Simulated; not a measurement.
Input (SVWN5/def2-TZVP):

Input:
```yaml
crystal:
  periodic: [false, false, false]
  atoms:
    - {symbol: Mn, position_ang: [-0.00000000, -0.00000000, -0.91190951]}
    - {symbol: Cl, position_ang: [0.00000000, 0.00000000, 1.34104340]}
basis:
  gaussian:
    orbitals: def2-TZVP
hamiltonian:
  xc: {name: SVWN5}
magnetization: {spin_polarized: true, initial_magnetization: 6}
relax: {f_tol: 0.003, max_steps: 100}
```

Output:

```
Functional definition: SVWN5
integrals: 0.02 GiB planned
698 factors; their error is unknown
mean field: 0.21 GiB planned
mean field evaluation 1: about -43716.1908 eV, gradient 9.0e1 eV
mean field evaluation 2: about -43374.3703 eV, gradient 2.5e2 eV
mean field evaluation 4: about -43737.1675 eV, gradient 2.2e1 eV
mean field evaluation 8: about -43739.8983 eV, gradient 1.1e-1 eV
mean field evaluation 16: about -43739.8956 eV, gradient 2.8e-5 eV
mean field -43739.89562607 eV, -1607.4115162920 hartree, gradient 2.8e-5 eV, S^2 12.003243; 0 other end points of the search recorded, 0 dependent functions left out
the calculation of the forces begins
reference -43739.89565893 eV, -1607.4115174996 hartree; 24, 18 occupied and 58, 64 virtual orbitals, 698 factors
relax step   1: F+E_penalty+E_count = -43739.89562607 eV  Δ(F+E_penalty+E_count) = +0.000e0 eV  max|allowed force component| = 7.734e-1 eV/Å  Δτ_max = 0.0000 Å  (28 SCF iters, accepted)
these checks for a lower state are left out or cut short: starts, cluster_reference, orbital_swaps, neighbouring_geometries, increment
integrals: 0.02 GiB planned
698 factors; their error is unknown
mean field: 0.21 GiB planned
mean field -43739.92234367 eV, -1607.4124981455 hartree, gradient 3.0e-5 eV, S^2 12.003247; 0 other end points of the search recorded, 0 dependent functions left out
the calculation of the forces begins
reference -43739.92237628 eV, -1607.4124993441 hartree; 24, 18 occupied and 58, 64 virtual orbitals, 698 factors
relax step   2: F+E_penalty+E_count = -43739.92234367 eV  Δ(F+E_penalty+E_count) = -2.672e-2 eV  max|allowed force component| = 2.696e-1 eV/Å  Δτ_max = 0.0252 Å  (26 SCF iters, accepted)
these checks for a lower state are left out or cut short: starts, cluster_reference, orbital_swaps, neighbouring_geometries, increment
integrals: 0.02 GiB planned
698 factors; their error is unknown
mean field: 0.21 GiB planned
mean field -43739.92544449 eV, -1607.4126120988 hartree, gradient 2.7e-5 eV, S^2 12.003250; 0 other end points of the search recorded, 0 dependent functions left out
the calculation of the forces begins
reference -43739.92547698 eV, -1607.4126132926 hartree; 24, 18 occupied and 58, 64 virtual orbitals, 698 factors
relax step   3: F+E_penalty+E_count = -43739.92544449 eV  Δ(F+E_penalty+E_count) = -3.101e-3 eV  max|allowed force component| = 2.945e-2 eV/Å  Δτ_max = 0.0126 Å  (25 SCF iters, accepted)
these checks for a lower state are left out or cut short: starts, cluster_reference, orbital_swaps, neighbouring_geometries, increment
integrals: 0.02 GiB planned
698 factors; their error is unknown
mean field: 0.21 GiB planned
mean field evaluation 32: about -43739.9255 eV, gradient 6.6e-2 eV
mean field -43739.92547829 eV, -1607.4126133409 hartree, gradient 3.3e-5 eV, S^2 12.003250; 0 other end points of the search recorded, 0 dependent functions left out
the calculation of the forces begins
reference -43739.92551079 eV, -1607.4126145353 hartree; 24, 18 occupied and 58, 64 virtual orbitals, 698 factors
relax step   4: F+E_penalty+E_count = -43739.92547829 eV  Δ(F+E_penalty+E_count) = -3.380e-5 eV  max|allowed force component| = 4.855e-3 eV/Å  Δτ_max = 0.0014 Å  (21 SCF iters, accepted)
these checks for a lower state are left out or cut short: starts, cluster_reference, orbital_swaps, neighbouring_geometries, increment
integrals: 0.02 GiB planned
698 factors; their error is unknown
mean field: 0.21 GiB planned
mean field -43739.92547924 eV, -1607.4126133758 hartree, gradient 2.2e-5 eV, S^2 12.003250; 0 other end points of the search recorded, 0 dependent functions left out
the calculation of the forces begins
reference -43739.92551174 eV, -1607.4126145701 hartree; 24, 18 occupied and 58, 64 virtual orbitals, 698 factors
relax step   5: F+E_penalty+E_count = -43739.92547924 eV  Δ(F+E_penalty+E_count) = -9.485e-7 eV  max|allowed force component| = 5.356e-6 eV/Å  Δτ_max = 0.0002 Å  (19 SCF iters, accepted)
integrals: 0.02 GiB planned
698 factors; their error is unknown
mean field: 0.21 GiB planned
mean field -43739.92547924 eV, -1607.4126133758 hartree, gradient 2.2e-5 eV, S^2 12.003250; 1 other end points of the search recorded, 0 dependent functions left out
the calculation of the forces begins
reference -43739.92551174 eV, -1607.4126145701 hartree; 24, 18 occupied and 58, 64 virtual orbitals, 698 factors
Total energy: -43739.92551174 eV, -1607.4126145701 hartree
Atom 0 at    -0.000000    -0.000000    -0.875315 Å, force    -0.000000    -0.000000     0.000005 eV/Å
Atom 1 at     0.000000     0.000000     1.304449 Å, force     0.000000     0.000000    -0.000005 eV/Å
Dipole moment:    -0.000000    -0.000000    -0.468888 e Å
```

The spin state was set by rule; other spins were not relaxed.
